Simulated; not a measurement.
`BBO` + `C=C[SiH2]N` → `BN[SiH2]C=C` + `BO`  (cleavage of the B–B bond)

Computed with an electronic-structure code on PBE0-D4/def2-TZVP structures; ΔE is electronic, products minus reactants. CCSD(T)/CBS adds triple-zeta CCSD(T) − MP2 to the extrapolated MP2 energy (def2 sets, frozen cores). This one scheme is used for every species. DFT in def2-TZVPP. B3LYP here is the variant with VWN-RPA as its local correlation; programs differ in this. HSE06 is defined as in plane-wave codes. One conformer a species, not always the lowest.

`BBO`:

Z-matrix (Å, degrees):
```
B
B 1 1.671
H 1 1.200 2 122.0
H 1 1.200 2 122.0 3 -174.5
O 2 1.357 1 123.3 3 -92.7
H 2 1.214 1 118.1 3 87.3
H 5 0.960 2 113.4 1 -180.0
```

`C=C[SiH2]N`:

```xyz
11

C     1.462    0.649    0.779
C     1.028   -0.544    0.381
Si   -0.633   -0.807   -0.424
N    -1.573    0.615   -0.621
H     2.431    0.793    1.247
H     0.854    1.540    0.649
H     1.680   -1.405    0.535
H    -1.414   -1.760    0.410
H    -0.414   -1.402   -1.771
H    -1.365    1.286   -1.340
H    -2.055    1.036    0.155
```

`BN[SiH2]C=C`:

```xyz
13

B     0.320    0.618   -2.562
N     0.650    0.530   -1.207
Si    0.171   -0.719   -0.082
C    -0.816   -0.016    1.323
C    -0.420   -0.113    2.590
H    -0.358   -0.239   -3.052
H     0.717    1.545   -3.211
H     1.219    1.277   -0.829
H     1.373   -1.362    0.516
H    -0.609   -1.701   -0.873
H    -1.756    0.494    1.113
H     0.509   -0.609    2.859
H    -1.000    0.294    3.415
```

`BO`:

Cartesian coordinates in Å:
```
B -0.021 0.289 0.305
O -0.232 -0.227 -0.922
H -0.448 1.387 0.510
H 0.570 -0.340 1.141
H 0.131 -1.109 -1.034
```

```json
{"level": "LDA (SPW92)", "ΔE (kJ/mol)": "-167.9", "difference from CCSD(T)/CBS": "0.0"}
{"level": "BLYP-D4", "ΔE (kJ/mol)": "-167.3", "difference from CCSD(T)/CBS": "0.6"}
{"level": "r2SCAN-D4", "ΔE (kJ/mol)": "-163.8", "difference from CCSD(T)/CBS": "4.1"}
{"level": "B97M-V", "ΔE (kJ/mol)": "-157.0", "difference from CCSD(T)/CBS": "10.9"}
{"level": "PBE0-D4", "ΔE (kJ/mol)": "-161.8", "difference from CCSD(T)/CBS": "6.1"}
{"level": "B3LYP-D4", "ΔE (kJ/mol)": "-167.3", "difference from CCSD(T)/CBS": "0.6"}
{"level": "r2SCAN0-D4", "ΔE (kJ/mol)": "-164.9", "difference from CCSD(T)/CBS": "3.0"}
{"level": "HSE06-D4", "ΔE (kJ/mol)": "-162.0", "difference from CCSD(T)/CBS": "5.9"}
{"level": "BHLYP-D4", "ΔE (kJ/mol)": "-168.3", "difference from CCSD(T)/CBS": "-0.4"}
{"level": "CAM-B3LYP-D4", "ΔE (kJ/mol)": "-168.7", "difference from CCSD(T)/CBS": "-0.8"}
{"level": "ωB97X-V", "ΔE (kJ/mol)": "-162.5", "difference from CCSD(T)/CBS": "5.4"}
{"level": "ωB97M-V", "ΔE (kJ/mol)": "-168.6", "difference from CCSD(T)/CBS": "-0.7"}
{"level": "B2PLYP", "ΔE (kJ/mol)": "-170.1", "difference from CCSD(T)/CBS": "-2.2"}
{"level": "PBE-QIDH", "ΔE (kJ/mol)": "-167.5", "difference from CCSD(T)/CBS": "0.4"}
{"level": "PBE", "ΔE (kJ/mol)": "-160.2", "difference from CCSD(T)/CBS": "7.7"}
{"level": "revPBE", "ΔE (kJ/mol)": "-156.7", "difference from CCSD(T)/CBS": "11.2"}
{"level": "BLYP", "ΔE (kJ/mol)": "-164.6", "difference from CCSD(T)/CBS": "3.3"}
{"level": "r2SCAN", "ΔE (kJ/mol)": "-163.3", "difference from CCSD(T)/CBS": "4.6"}
{"level": "PBE0", "ΔE (kJ/mol)": "-160.6", "difference from CCSD(T)/CBS": "7.3"}
{"level": "B3LYP", "ΔE (kJ/mol)": "-165.1", "difference from CCSD(T)/CBS": "2.8"}
{"level": "r2SCANh", "ΔE (kJ/mol)": "-163.7", "difference from CCSD(T)/CBS": "4.2"}
{"level": "r2SCAN0", "ΔE (kJ/mol)": "-164.3", "difference from CCSD(T)/CBS": "3.6"}
{"level": "HSE06", "ΔE (kJ/mol)": "-160.8", "difference from CCSD(T)/CBS": "7.1"}
{"level": "BHLYP", "ΔE (kJ/mol)": "-166.3", "difference from CCSD(T)/CBS": "1.6"}
{"level": "CAM-B3LYP", "ΔE (kJ/mol)": "-167.3", "difference from CCSD(T)/CBS": "0.6"}
{"level": "LC-ωPBE", "ΔE (kJ/mol)": "-159.3", "difference from CCSD(T)/CBS": "8.6"}
{"level": "RPA@PBE/def2-TZVPP", "ΔE (kJ/mol)": "-172.7", "difference from CCSD(T)/CBS": "-4.8"}
{"level": "HF/def2-SVP", "ΔE (kJ/mol)": "-172.7", "difference from CCSD(T)/CBS": "-4.8"}
{"level": "MP2/def2-SVP", "ΔE (kJ/mol)": "-191.9", "difference from CCSD(T)/CBS": "-24.0"}
{"level": "CCSD/def2-SVP", "ΔE (kJ/mol)": "-183.4", "difference from CCSD(T)/CBS": "-15.5"}
{"level": "CCSD(T)/def2-SVP", "ΔE (kJ/mol)": "-186.9", "difference from CCSD(T)/CBS": "-19.0"}
{"level": "MP2/def2-TZVPP", "ΔE (kJ/mol)": "-176.6", "difference from CCSD(T)/CBS": "-8.7"}
{"level": "CCSD/def2-TZVPP", "ΔE (kJ/mol)": "-167.6", "difference from CCSD(T)/CBS": "0.3"}
{"level": "CCSD(T)/def2-TZVPP", "ΔE (kJ/mol)": "-170.4", "difference from CCSD(T)/CBS": "-2.5"}
{"level": "HF/def2-QZVPP", "ΔE (kJ/mol)": "-164.2", "difference from CCSD(T)/CBS": "3.7"}
{"level": "MP2/def2-QZVPP", "ΔE (kJ/mol)": "-175.2", "difference from CCSD(T)/CBS": "-7.3"}
{"level": "SCS-MP2/def2-QZVPP", "ΔE (kJ/mol)": "-172.9", "difference from CCSD(T)/CBS": "-5.0"}
{"level": "HF/CBS(def2)", "ΔE (kJ/mol)": "-164.2", "difference from CCSD(T)/CBS": "3.7"}
{"level": "MP2/CBS(def2)", "ΔE (kJ/mol)": "-174.1", "difference from CCSD(T)/CBS": "-6.2"}
{"level": "CCSD/CBS(def2)", "ΔE (kJ/mol)": "-165.1", "difference from CCSD(T)/CBS": "2.8"}
{"level": "CCSD(T)/CBS", "ΔE (kJ/mol)": "-167.9", "difference from CCSD(T)/CBS": "0"}
```

Largest T1 diagnostic among the species: 0.014.

In def2-TZVPP, CCSD(T) changes the Hartree–Fock value by −6.4 kJ/mol (the triples alone add −2.8 kJ/mol) and MP2 changes it by −12.6 kJ/mol. At CCSD(T), def2-SVP lies −19.0 kJ/mol from the extrapolated value and def2-TZVPP −2.5 kJ/mol. Leaving LDA and LC-ωPBE aside and taking each functional with its dispersion term where it has one, the values spread over 13.0 kJ/mol, from B2PLYP to B97M-V. LDA lies −7.7 kJ/mol from PBE without D4.

CCSD(T)/CBS has its own doubt, a few kJ/mol and more with outer-core shells, so smaller differences from it don't rank the levels.

Wall-clock times of runs on species here (5 to 13 atoms): BLYP-D4/def2-TZVPP single point (4 runs), 0.65 to 4.4 s each on 2 to 4 threads; BHLYP-D4/def2-TZVPP single point (4 runs), 0.66 to 7 s each on 2 to 4 threads; B3LYP-D4/def2-TZVPP single point (4 runs), 0.85 to 11 s each on 2 to 4 threads; wB97X-V/def2-TZVPP single point (4 runs), 2.3 to 18 s each on 2 to 4 threads; CCSD(T)/def2-QZVPP single point, 37 s on 2 threads; PBE0-D4/def2-TZVP vibrational analysis (4 runs), 13 s to 5.3 min each on 2 to 4 threads. The processor was Arm Neoverse V2 (where recorded). Some hosts were shared, and the program was a development build.
